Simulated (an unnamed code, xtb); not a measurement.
# C4H5F3O: which of two isomers lies lower

Structure X is `C=C(OC)C(F)(F)F`, a singlet and structure Y is `CO/C=C/C(F)(F)F`, a singlet. Both are isolated molecules in the gas phase, relaxed with B3LYP/def2-SVP; each stands in its lowest conformer found.

Runs give these differences E(Y) − E(X): GFN2-xTB −23.1 kJ/mol; HF/STO-3G −6.5 kJ/mol (at GFN2-xTB geometries); r2SCAN-D4/def2-SVP −12.2 kJ/mol (at GFN2-xTB geometries).

Problem. Estimate E(Y) − E(X) at the level CCSD(T)/def2-SVP + ΔMP2/def2-TZVPP.

Solution. Calculated at CCSD(T)/def2-SVP + ΔMP2/def2-TZVPP: E(Y) − E(X) = −9.2 kJ/mol, so structure Y lies lower.

How the difference moves with the method:

| level | geometry | E(Y) − E(X) (kJ/mol) | departure from the last row (kJ/mol) | job, with rough time for the two |
| --- | --- | --- | --- | --- |
| GFN2-xTB | GFN2-xTB | −23.1 | −13.9 | optimisation |
| HF/STO-3G | GFN2-xTB | −6.5 | +2.8 | single point, 0.42 s |
| r2SCAN-D4/def2-SVP | GFN2-xTB | −12.2 | −3.0 | single point, 2.7 s |
| B3LYP/def2-SVP | B3LYP/def2-SVP | −13.9 | −4.7 | optimisation, 22 s |
| HF/def2-SVP | B3LYP/def2-SVP | −14.3 | −5.0 | part of the CCSD(T) run |
| MP2/def2-SVP | B3LYP/def2-SVP | −10.1 | −0.8 | part of the CCSD(T) run |
| CCSD(T)/def2-SVP | B3LYP/def2-SVP | −9.2 | +0.1 | single point |
| CCSD(T)/def2-SVP + ΔMP2/def2-TZVPP | B3LYP/def2-SVP | −9.2 |  | single point, 57 s |

As drawn, both hold the same kinds of bond in the same numbers.

None of the levels shown reverses the order. The largest departure from CCSD(T)/def2-SVP + ΔMP2/def2-TZVPP is that of GFN2-xTB, 13.9 kJ/mol. The last row adds to CCSD(T) the change of the MP2 difference between the two basis sets, here −0.1 kJ/mol.

With thermal terms from frequencies at re-optimised GFN2-xTB minima (ideal gas, soft modes damped towards free rotors, one conformer each, 298.15 K, 1 atm): the zero-point term adds +0.7 kJ/mol; ΔH is −8.6 and ΔG −9.2 kJ/mol.

The correlated steps freeze 8 core orbitals. Run with the unnamed code, xtb 6.7.1; the last row on 2 threads of Intel(R) Xeon(R) 6975P-C (Granite Rapids) on a shared host.
